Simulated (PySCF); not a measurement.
Static response to an electric field

Compound: C₄H₂NP₃.
Atom-mapped SMILES: `[N:1]#[C:2][c:3]1[p:4][cH:5][p:6][cH:7][p:8]1` (hydrogens: H9 on C5; H10 on C7)

Structure used (GFN2-xTB, normal-mode sample at 300 K), in Å, numbered top down from 1:
```xyz
10
C4H2NP3 angstrom
N      3.5436   -0.8956    0.1780
C      2.4815   -0.3726   -0.0662
C      1.0948   -0.1143   -0.0065
P      0.7078    1.5348    0.0798
C     -1.0111    1.6074   -0.0228
P     -2.2722    0.3537   -0.0263
C     -1.3872   -1.1520    0.0450
P      0.2866   -1.6080   -0.1150
H     -1.3201    2.6439   -0.0169
H     -2.0862   -1.9220    0.0495
```

Level: CAM-B3LYP/def2-SVPD (PySCF), static field, nuclei fixed, core orbitals frozen in the response. The polarisability tensor in these axes (au):

```
x   171.21 -11.10   2.23
y   -11.10 131.20   0.72
z     2.23   0.72  72.44
```

**Question.** What are the eigenvalues, a third of the trace, and Δα (Δα² = ½Σ(αi − αj)² over the three pairs)?

**Answer.** Principal values 72.37, 128.35 and 174.12 au; mean 124.95 au = 18.52 Å³ = 20.60 × 10⁻⁴⁰ C²·m²/J; Δα = 88.26 au (71 % of the mean).

**Question.** What is the dipole moment, and where does it point?

**Answer.** (-4.54, 1.09, -0.33) D, 4.68 D in size, pointing from the negative to the positive side. Measured along this direction, the outermost atoms are N1 at the negative end and P6 at the positive end.

**Question.** Molar refractivity from α?

**Answer.** Lorentz–Lorenz: R = (4π/3)N_A α = 2.5225 cm³/(mol·Å³) × 18.52 Å³ = 46.7 cm³/mol, in the limit of long wavelengths.

**Question.** Refractivity n − 1 of an ideal gas of it at 273.15 K and 1 atm, from the electronic α?

**Answer.** N = p/kT = 2.6868 × 10¹⁹ cm⁻³, so n − 1 = 2π × N × 18.52 × 10⁻²⁴ cm³ = 3126 × 10⁻⁶ at long wavelengths, for an ideal gas.

**Question.** Rayleigh depolarisation ratio (linearly polarised light, static tensor)?

**Answer.** ρ = 3Δα²/(45ᾱ² + 4Δα²) = 23371.3/(702535 + 31161.8) = 0.0319.

**Question.** Sum over states: ᾱ = Σ f/ω², ω in Eh. What share falls to these 5 lowest TDDFT singlets (eV, f)? 3.67, 0.0059; 3.71, 0.0100; 3.86, 0.0067; 4.01, 0.0021; 4.14, 0.1052.

**Answer.** They add up to 5.85 au, 4.7 % of the 124.95 au; the largest single term is 4.56 au, from the state at 4.14 eV. Terms in order: 0.32, 0.54, 0.33, 0.09, 4.56 au. Higher excitations give the rest. The strengths listed sum to 0.130.

The geometry is no minimum: it is one classical normal-mode sample at 300 K about the GFN2-xTB minimum, 0.57 eV above it at that level.

Run time: the TDDFT CAM-B3LYP/def2-SVPD run behind this (10 atoms in its input) took 36 s of wall time on one thread of Arm Neoverse V2, with a peak memory of 0.89 GiB. The host was shared with other jobs.
